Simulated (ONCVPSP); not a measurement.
**Building the ONCV potential for U (Z = 92) (PBEsol, fully relativistic).**

Input for ONCVPSP 4.0.1:

```
# ATOM AND REFERENCE CONFIGURATION
# atsym  z   nc   nv     iexc    psfile
  U 92.00   13    5  -116133      upf
#
#   n    l    f
    1    0    2.00
    2    0    2.00
    2    1    6.00
    3    0    2.00
    3    1    6.00
    3    2   10.00
    4    0    2.00
    4    1    6.00
    4    2   10.00
    4    3   14.00
    5    0    2.00
    5    1    6.00
    5    2   10.00
    5    3    3.00
    6    0    2.00
    6    1    6.00
    6    2    1.00
    7    0    1.00
#
# PSEUDOPOTENTIAL AND OPTIMIZATION
# lmax
    3
#
#   l,   rc,      ep,       ncon, nbas, qcut
    0    2.40    0.00    4    8    6.20
    1    1.85    0.00    4    7    3.80
    2    2.90    0.00    3    8    3.30
    3    1.85    0.00    4    9   10.90
#
# LOCAL POTENTIAL
# lloc, lpopt,  rc(5),   dvloc0
    3    5    1.85    0.00
#
# VANDERBILT-KLEINMAN-BYLANDER PROJECTORs
# l, nproj, debl
    0    2    2.00
    1    2    2.90
    2    1    1.90
    3    0    3.70
#
# MODEL CORE CHARGE
# icmod, fcfact, rcfact
    2    0.40    0.95
#
# LOG DERIVATIVE ANALYSIS
# epsh1, epsh2, depsh
   -3.00    5.00    0.02
#
# OUTPUT GRID
# rlmax, drl
    6.00    0.01
#
# TEST CONFIGURATIONS
# ncnf
    4
# nvcnf
#   n    l    f
    5
    5    3    3.00
    6    0    2.00
    6    1    6.00
    6    2    1.00
    7    0    2.00
#
    5
    5    3    3.00
    6    0    2.00
    6    1    6.00
    6    2    1.00
    7    0    0.00
#
    5
    5    3    3.00
    6    0    2.00
    6    1    6.00
    6    2    0.00
    7    0    0.00
#
    5
    5    3    3.00
    6    0    2.00
    6    1    6.00
    6    2    0.00
    7    0    2.00
#
```

Command:

```bash
oncvpspr.x < U.dat > U.out
```

The program printed (shortened: citation, most of the input echo, consistency checks and plot data are left out):

```
ONCVPSP  (Optimized Norm-Conservinng Vanderbilt PSeudopotential)
relativistic version 4.0.1

#   n    l    f        energy (Ha)
    1    0    2.00    -4.2557276D+03
    2    0    2.00    -7.9495408D+02
    2    1    6.00    -6.2572974D+02    -7.6640134D+02
    3    0    2.00    -2.0081249D+02
    3    1    6.00    -1.5546234D+02    -1.8787372D+02
    3    2   10.00    -1.2846682D+02    -1.3504029D+02
    4    0    2.00    -5.1311991D+01
    4    1    6.00    -3.7039622D+01    -4.5492738D+01
    4    2   10.00    -2.6237638D+01    -2.7791359D+01
    4    3   14.00    -1.3677130D+01    -1.4081874D+01
    5    0    2.00    -1.1569655D+01
    5    1    6.00    -7.3104521D+00    -9.3132274D+00
    5    2   10.00    -3.7202554D+00    -4.0168653D+00
    5    3    3.00    -3.2786552D-01    -3.5865043D-01
    6    0    2.00    -1.9747173D+00
    6    1    6.00    -9.9648892D-01    -1.3240883D+00
    6    2    1.00    -2.8203736D-01    -3.0370561D-01
    7    0    1.00    -3.4275656D-01

Reference configufation results
  iterations    24
  all-electron total energy (Ha)   -2.80757202D+04

Begin loop to  construct optimized pseudo wave functions
and semi-local pseudopoentials for all angular momenta

Calculating optimized projector #   1

 for l=   0

    Fraction of norm inside rc  0.960711
    Optimizing pswf for qcut=   6.21 a_B^-1,  ecut=  19.27 Ha
    Residual kinetic energy error=  3.87D-08 Ha

    Energy error per electron        Cutoff
         Ha          eV             Ha
         0.01000     0.27211        8.73
         0.00100     0.02721       11.51
         0.00010     0.00272       13.70
         0.00001     0.00027       15.59

Calculating optimized projector #   2

 for l=   0

    Fraction of norm inside rc  0.101649
    Optimizing pswf for qcut=   6.21 a_B^-1,  ecut=  19.27 Ha
    Residual kinetic energy error=  6.40D-08 Ha

    Energy error per electron        Cutoff
         Ha          eV             Ha
         0.01000     0.27211        7.59
         0.00100     0.02721       10.99
         0.00010     0.00272       13.57
         0.00001     0.00027       15.73

   Wellstate for l =  1  n =  8 kap= -2
     eigenvalue =   1.9035
     asymptotic potential =   2.4035
     half-point radius =  3.5602

Calculating optimized projector #   1

 for l=   1

    Fraction of norm inside rc  0.519080
    Optimizing pswf for qcut=   3.79 a_B^-1,  ecut=   7.18 Ha
    Residual kinetic energy error=  1.60D-02 Ha

    Energy error per electron        Cutoff
         Ha          eV             Ha
         0.01000     0.27211        8.66
         0.00100     0.02721       34.95
         0.00010     0.00272       42.70
         0.00001     0.00027       55.91

Calculating optimized projector #   2

 for l=   1

    Fraction of norm inside rc  0.081171
    Optimizing pswf for qcut=   3.79 a_B^-1,  ecut=   7.18 Ha
    Residual kinetic energy error=  3.09D-02 Ha

    Energy error per electron        Cutoff
         Ha          eV             Ha
         0.01000     0.27211        9.31
         0.00100     0.02721       22.15
         0.00010     0.00272       40.32
         0.00001     0.00027       60.80

   Wellstate for l =  1  n =  8 kap=  1
     eigenvalue =   1.5759

Calculating optimized projector #   1

 for l=   1

    Fraction of norm inside rc  0.684193
    Optimizing pswf for qcut=   3.79 a_B^-1,  ecut=   7.18 Ha
    Residual kinetic energy error=  1.46D-02 Ha

    Energy error per electron        Cutoff
         Ha          eV             Ha
         0.01000     0.27211        9.10
         0.00100     0.02721       37.18
         0.00010     0.00272       44.53
         0.00001     0.00027       61.56

Calculating optimized projector #   2

 for l=   1

    Fraction of norm inside rc  0.087319
    Optimizing pswf for qcut=   3.79 a_B^-1,  ecut=   7.18 Ha
    Residual kinetic energy error=  2.27D-02 Ha

    Energy error per electron        Cutoff
         Ha          eV             Ha
         0.01000     0.27211        9.78
         0.00100     0.02721       25.19
         0.00010     0.00272       46.41
         0.00001     0.00027       53.52

Calculating optimized projector #   1

 for l=   2

    Fraction of norm inside rc  0.529406
    Optimizing pswf for qcut=   3.30 a_B^-1,  ecut=   5.44 Ha
    Residual kinetic energy error=  8.78D-05 Ha

    Energy error per electron        Cutoff
         Ha          eV             Ha
         0.01000     0.27211        3.21
         0.00100     0.02721        4.40
         0.00010     0.00272        5.60
         0.00001     0.00027       14.03

Calculating optimized projector #   1

 for l=   2

    Fraction of norm inside rc  0.578699
    Optimizing pswf for qcut=   3.30 a_B^-1,  ecut=   5.44 Ha
    Residual kinetic energy error=  1.87D-04 Ha

    Energy error per electron        Cutoff
         Ha          eV             Ha
         0.01000     0.27211        3.43
         0.00100     0.02721        4.72
         0.00010     0.00272        6.05
         0.00001     0.00027       26.66

Calculating optimized projector #   1

 for l=   3

    Fraction of norm inside rc  0.753569
    Optimizing pswf for qcut=  10.89 a_B^-1,  ecut=  59.33 Ha
    Residual kinetic energy error=  8.40D-09 Ha

    Energy error per electron        Cutoff
         Ha          eV             Ha
         0.01000     0.27211       32.38
         0.00100     0.02721       39.15
         0.00010     0.00272       44.82
         0.00001     0.00027       49.37

Calculating optimized projector #   1

 for l=   3

    Fraction of norm inside rc  0.775014
    Optimizing pswf for qcut=  10.89 a_B^-1,  ecut=  59.33 Ha
    Residual kinetic energy error=  9.24D-09 Ha

    Energy error per electron        Cutoff
         Ha          eV             Ha
         0.01000     0.27211       32.74
         0.00100     0.02721       39.48
         0.00010     0.00272       45.07
         0.00001     0.00027       49.60

Construct Vanderbilt / Kleinmman-Bylander projectors

B matrix Hermiticity error, ll=  0  kap= -1
   1   2    1.7561D-04

  Orthonormal projector coefficients  1.2279E+01  1.4670E+00

B matrix Hermiticity error, ll=  1  kap= -2
   1   2   -3.2898D-04

  Orthonormal projector coefficients  1.2184E+01  2.0872E+00

B matrix Hermiticity error, ll=  1  kap=  1
   1   2   -4.2129D-04

  Orthonormal projector coefficients  1.3832E+01  3.5799E+00

 Orthonormal scalar projector coefficients, l =  1
  1.2490E+01  2.7214E+00  1.0467E-01  2.2179E-03

 Orthonormal spin-orbit projector coefficients, l =  1
 -3.4258E+00  1.0959E+00  2.6761E-01 -3.1416E-02

 Orthonormal scalar projector coefficients, l =  2
  4.1788E+00  1.9826E-03

 Orthonormal spin-orbit projector coefficients, l =  2
 -1.5429E-01  3.5798E-02

 Orthonormal scalar projector coefficients, l =  3

 Orthonormal spin-orbit projector coefficients, l =  3

Model core correction analysis
  based on d2Exc/dn_idn_j

d2excae - all-electron derivatives

   -1.269858D-02   -1.309791D-02   -1.030597D-02   -4.966578D-03
   -3.049554D-03
   -1.309780D-02   -1.806138D-02   -1.415437D-02   -4.436399D-03
   -1.613197D-03
   -1.030589D-02   -1.415441D-02   -1.454582D-02   -8.073414D-03
   -3.331832D-03
   -4.966349D-03   -4.436369D-03   -8.073199D-03   -1.511374D-02
   -1.635605D-02
   -3.048781D-03   -1.613051D-03   -3.330900D-03   -1.635233D-02
   -2.543436D-02

d2excps - pseudofunction derivatives with no core correction

   -3.067413D-02   -2.839765D-02   -1.936660D-02   -7.735538D-03
   -5.225264D-03
   -2.839791D-02   -2.936733D-02   -2.161069D-02   -6.922217D-03
   -2.796329D-03
   -1.936708D-02   -2.161096D-02   -2.119275D-02   -1.157982D-02
   -4.701225D-03
   -7.735021D-03   -6.922126D-03   -1.157920D-02   -2.020409D-02
   -2.097066D-02
   -5.223565D-03   -2.795888D-03   -4.698777D-03   -2.096254D-02
   -3.187423D-02

rms 2nd derivative error    7.528393E-03

amplitude prefactor, scale prefactor
   13.0279    1.1379

d2excps - pseudofunction derivatives with core correction

   -1.734826D-02   -1.778300D-02   -1.453385D-02   -7.095515D-03
   -3.987400D-03
   -1.778285D-02   -2.047756D-02   -1.754196D-02   -6.396513D-03
   -1.782617D-03
   -1.453358D-02   -1.754184D-02   -1.946002D-02   -1.143525D-02
   -4.229879D-03
   -7.094871D-03   -6.396347D-03   -1.143465D-02   -2.024237D-02
   -2.090196D-02
   -3.985538D-03   -1.782091D-03   -4.227431D-03   -2.089385D-02
   -3.175611D-02

rms 2nd derivative error    3.490191E-03

Pseudoatom total energy  -51.520018

Diagnostic tests using Vanderbilt-Kleinman-Bylander pseudopotentials
  relativistic with J = L +/- 1/2 projectors

   l  kap   rcore       rmatch      e in        delta e    norm test   slope test

   0  -1   2.4021177   2.4750512  -1.9747173   0.0000018   1.0001456   1.0001387
   0  -1   2.4021177   2.4750512  -0.3427566   0.0000018   1.0000295   1.0000237

   1  -2   1.8572959   1.9136875  -0.9964889  -0.0000093   1.0000570   1.0000872
   1   1   1.8572959   1.9136875  -1.3240883  -0.0000025   1.0000904   1.0000936
   1  -2   1.8572959   1.9136875   1.9035111   0.0000305   0.9999164   0.9999164
   1   1   1.8572959   1.9136875   1.7968482   0.0000374   1.0006017   1.0006017

   2  -3   2.9089058   2.9972265  -0.2820374  -0.0000096   1.0000167   0.9999317
   2   2   2.9089058   2.9972265  -0.3037056  -0.0000160   1.0000041   0.9998580

   3  -4   1.8572959   1.9136875  -0.3278655  -0.0129223   1.0084448   0.9835627
   3   3   1.8572959   1.9136875  -0.3586504   0.0178626   0.9882440   1.0210127

Diagnostic tests using Vanderbilt-Kleinman-Bylander pseudopotentials
  relativistic with scalar and spin-orbit non-local projectors

   l  kap   rcore       rmatch      e in        delta e    norm test   slope test

   0  -1   2.4021177   2.4750512  -1.9747173   0.0000018   1.0001456   1.0001387
   0  -1   2.4021177   2.4750512  -0.3427566   0.0000018   1.0000295   1.0000237

   1  -2   1.8572959   1.9136875  -0.9964889  -0.0001102   1.0000574   0.9997580
   1   1   1.8572959   1.9136875  -1.3240883  -0.0001296   1.0001049   0.9999479
   1  -2   1.8572959   1.9136875   1.9035111  -0.0001013   0.9999222   0.9999222
   1   1   1.8572959   1.9136875   1.7968482  -0.0000061   1.0005690   1.0005690

   2  -3   2.9089058   2.9972265  -0.2820374  -0.0003617   0.9998540   0.9959192
   2   2   2.9089058   2.9972265  -0.3037056  -0.0004231   1.0001683   0.9967207

   3  -4   1.8572959   1.9136875  -0.3278655  -0.0129223   1.0084448   0.9835627
   3   3   1.8572959   1.9136875  -0.3586504   0.0178626   0.9882440   1.0210127

Ghost test for J = L + 1/2

 Testing for bound ghosts
   n   l    E NL Schr. Eq   E Basis Diag.   E Cutoff

       0                       -6.417713     45.92  WARNING - GHOST(-)
   1   0       -1.974715       -1.974690     45.92
   2   0       -0.342755       -0.333538     45.92

   2   1       -0.996498       -0.996091     64.49

   3   2       -0.282047       -0.281355     30.47

 Testing for highly-localized positive-energy ghosts
       l    <radius>/rc     E Basis Diag.   E Cutoff

       1        0.274628        1.313228     64.49  WARNING - GHOST(+)

       2        0.288758       -0.183773     30.47  WARNING - GHOST(+)

Ghost test for J = L - 1/2

 Testing for bound ghosts
   n   l    E NL Schr. Eq   E Basis Diag.   E Cutoff

       0                       -6.417713     45.92  WARNING - GHOST(-)
   1   0       -1.974715       -1.974690     45.92
   2   0       -0.342755       -0.333538     45.92

   2   1       -1.324091       -1.324017     64.49

   3   2       -0.303722       -0.303230     30.47

 Testing for highly-localized positive-energy ghosts
       l    <radius>/rc     E Basis Diag.   E Cutoff

       1        0.379747        3.651564     64.49  WARNING - GHOST(+)

       2        0.473913        0.139726     30.47  WARNING - GHOST(+)

Test configuration 0

   n   l kap    f        eae           eps        diff
   1   0  -1  2.0000-4255.72762252
   2   0  -1  2.0000 -794.95408466
   2   1  -2  4.0000 -625.72974413
   2   1   1  2.0000 -766.40133826
   3   0  -1  2.0000 -200.81248907
   3   1  -2  4.0000 -155.46234464
   3   1   1  2.0000 -187.87371830
   3   2  -3  6.0000 -128.46682294
   3   2   2  4.0000 -135.04028549
   4   0  -1  2.0000  -51.31199051
   4   1  -2  4.0000  -37.03962155
   4   1   1  2.0000  -45.49273822
   4   2  -3  6.0000  -26.23763818
   4   2   2  4.0000  -27.79135890
   4   3  -4  8.0000  -13.67713002
   4   3   3  6.0000  -14.08187366
   5   0  -1  2.0000  -11.56965470
   5   1  -2  4.0000   -7.31045214
   5   1   1  2.0000   -9.31322745
   5   2  -3  6.0000   -3.72025539
   5   2   2  4.0000   -4.01686532
   5   3  -4  1.7143   -0.32786552   -0.34078784   -1.29E-02
   5   3   3  1.2857   -0.35865043   -0.34078784    1.79E-02
   6   0  -1  2.0000   -1.97471726   -1.97471547    1.79E-06
   6   1  -2  4.0000   -0.99648892   -0.99649827   -9.35E-06
   6   1   1  2.0000   -1.32408832   -1.32409078   -2.46E-06
   6   2  -3  0.6000   -0.28203736   -0.28204691   -9.56E-06
   6   2   2  0.4000   -0.30370561   -0.30372164   -1.60E-05
   7   0  -1  1.0000   -0.34275656   -0.34275475    1.81E-06

    Total energies and differences
      AE_ref= -2.80757202E+04  AE_tst= -2.80757202E+04  dif=  0.00E+00
      PS_ref= -5.15200179E+01  PS_tst= -5.15200179E+01  dif= -7.11E-15
      PSP excitation error=  7.11E-15

Test configuration 1

psatom_r: WARNING lschvkbb convergence error n,l,kap,iter=   3   2  -3

$
ea(ii),et,emin,emax -1.480784E-01 -1.628862E-01 -1.628862E-01 -1.628862E-01

psatom_r: WARNING lschvkbb convergence error n,l,kap,iter=   4   3  -4

%
ea(ii),et,emin,emax -1.886175E-01 -1.697558E-01 -1.697558E-01 -1.697558E-01

psatom_r: WARNING lschvkbb convergence error n,l,kap,iter=   1   0  -1

%
ea(ii),et,emin,emax -1.821406E+00 -1.639265E+00 -1.639265E+00 -1.639265E+00

psatom_r: WARNING lschvkbb convergence error n,l,kap,iter=   2   1  -2

%
ea(ii),et,emin,emax -8.438690E-01 -7.594821E-01 -7.594821E-01 -7.594821E-01

psatom_r: WARNING lschvkbb convergence error n,l,kap,iter=   3   2  -3

%
ea(ii),et,emin,emax -1.480784E-01 -1.628862E-01 -1.628862E-01 -1.628862E-01

psatom_r: WARNING lschvkbb convergence error n,l,kap,iter=   2   0  -1

%
ea(ii),et,emin,emax -2.170906E-01 -1.953815E-01 -1.953815E-01 -1.953815E-01
run_config_r: WARNING for fully non-local PS atom,
 WARNING no output for configuration 2

Test configuration 2

   n   l kap    f        eae           eps        diff
   1   0  -1  2.0000-4255.98654827
   2   0  -1  2.0000 -795.21127360
   2   1  -2  4.0000 -625.98689413
   2   1   1  2.0000 -766.65874586
   3   0  -1  2.0000 -201.06891484
   3   1  -2  4.0000 -155.71875270
   3   1   1  2.0000 -188.13018903
   3   2  -3  6.0000 -128.72322341
   3   2   2  4.0000 -135.29670897
   4   0  -1  2.0000  -51.56845864
   4   1  -2  4.0000  -37.29607873
   4   1   1  2.0000  -45.74920586
   4   2  -3  6.0000  -26.49406510
   4   2   2  4.0000  -28.04779295
   4   3  -4  8.0000  -13.93348777
   4   3   3  6.0000  -14.33823205
   5   0  -1  2.0000  -11.82582461
   5   1  -2  4.0000   -7.56663389
   5   1   1  2.0000   -9.56939924
   5   2  -3  6.0000   -3.97646568
   5   2   2  4.0000   -4.27306179
   5   3  -4  1.7143   -0.58189761   -0.59355427   -1.17E-02
   5   3   3  1.2857   -0.61313481   -0.59355427    1.96E-02
   6   0  -1  2.0000   -2.23159788   -2.23005481    1.54E-03
   6   1  -2  4.0000   -1.25071822   -1.24948177    1.24E-03
   6   1   1  2.0000   -1.58035191   -1.57895619    1.40E-03
   6   2  -3  0.6000   -0.50956307   -0.50909901    4.64E-04
   6   2   2  0.4000   -0.53499873   -0.53430412    6.95E-04
   7   0  -1  0.0000   -0.54414509   -0.54414509    0.00E+00

    Total energies and differences
      AE_ref= -2.80757202E+04  AE_tst= -2.80752779E+04  dif=  4.42E-01
      PS_ref= -5.15200179E+01  PS_tst= -5.10778487E+01  dif=  4.42E-01
      PSP excitation error=  1.37E-04

Test configuration 3

   n   l kap    f        eae           eps        diff
   1   0  -1  2.0000-4256.33960704
   2   0  -1  2.0000 -795.56544663
   2   1  -2  4.0000 -626.34108483
   2   1   1  2.0000 -767.01293042
   3   0  -1  2.0000 -201.42096501
   3   1  -2  4.0000 -156.07072702
   3   1   1  2.0000 -188.48236189
   3   2  -3  6.0000 -129.07553914
   3   2   2  4.0000 -135.64912412
   4   0  -1  2.0000  -51.91998545
   4   1  -2  4.0000  -37.64755099
   4   1   1  2.0000  -46.10074315
   4   2  -3  6.0000  -26.84554556
   4   2   2  4.0000  -28.39930236
   4   3  -4  8.0000  -14.28478452
   4   3   3  6.0000  -14.68954044
   5   0  -1  2.0000  -12.17620673
   5   1  -2  4.0000   -7.91699290
   5   1   1  2.0000   -9.91976844
   5   2  -3  6.0000   -4.32720122
   5   2   2  4.0000   -4.62372310
   5   3  -4  1.7143   -0.92505809   -0.93759471   -1.25E-02
   5   3   3  1.2857   -0.95727104   -0.93759471    1.97E-02
   6   0  -1  2.0000   -2.58053953   -2.57944514    1.09E-03
   6   1  -2  4.0000   -1.58660014   -1.58658266    1.75E-05
   6   1   1  2.0000   -1.92454411   -1.92406297    4.81E-04
   6   2  -3  0.0000   -0.80215029   -0.80215029    0.00E+00
   6   2   2  0.0000   -0.83278522   -0.83278522    0.00E+00
   7   0  -1  0.0000   -0.79577814   -0.79577814    0.00E+00

    Total energies and differences
      AE_ref= -2.80757202E+04  AE_tst= -2.80746133E+04  dif=  1.11E+00
      PS_ref= -5.15200179E+01  PS_tst= -5.04130435E+01  dif=  1.11E+00
      PSP excitation error= -8.24E-05

Test configuration 4

   n   l kap    f        eae           eps        diff
   1   0  -1  2.0000-4255.77435149
   2   0  -1  2.0000 -795.00331198
   2   1  -2  4.0000 -625.77902731
   2   1   1  2.0000 -766.45037487
   3   0  -1  2.0000 -200.86088095
   3   1  -2  4.0000 -155.51070768
   3   1   1  2.0000 -187.92215450
   3   2  -3  6.0000 -128.51543366
   3   2   2  4.0000 -135.08894534
   4   0  -1  2.0000  -51.36016225
   4   1  -2  4.0000  -37.08780989
   4   1   1  2.0000  -45.54091724
   4   2  -3  6.0000  -26.28587225
   4   2   2  4.0000  -27.83959347
   4   3  -4  8.0000  -13.72528091
   4   3   3  6.0000  -14.13002521
   5   0  -1  2.0000  -11.61778677
   5   1  -2  4.0000   -7.35881183
   5   1   1  2.0000   -9.36141206
   5   2  -3  6.0000   -3.76925177
   5   2   2  4.0000   -4.06572885
   5   3  -4  1.7143   -0.37464823   -0.38614661   -1.15E-02
   5   3   3  1.2857   -0.40581326   -0.38614661    1.97E-02
   6   0  -1  2.0000   -2.02426388   -2.02278452    1.48E-03
   6   1  -2  4.0000   -1.04049028   -1.04071323   -2.23E-04
   6   1   1  2.0000   -1.37152446   -1.37097826    5.46E-04
   6   2  -3  0.0000   -0.31228810   -0.31228810    0.00E+00
   6   2   2  0.0000   -0.33539775   -0.33539775    0.00E+00
   7   0  -1  2.0000   -0.36602389   -0.36597145    5.24E-05

    Total energies and differences
      AE_ref= -2.80757202E+04  AE_tst= -2.80757686E+04  dif= -4.84E-02
      PS_ref= -5.15200179E+01  PS_tst= -5.15681111E+01  dif= -4.81E-02
      PSP excitation error= -2.75E-04
```

Note: ghosts flagged at negative energy: s at -174.6 eV, d5/2 at -5.0 eV; GHOST(+) flagged for d3/2 at 3.8 eV, p3/2 at 35.7 eV, p1/2 at 99.4 eV. A true bound ghost makes a file unfit for plane-wave use. The potential misses its own reference levels by up to 0.5 eV.

The run took about 6.9 s on one core of a shared server CPU.
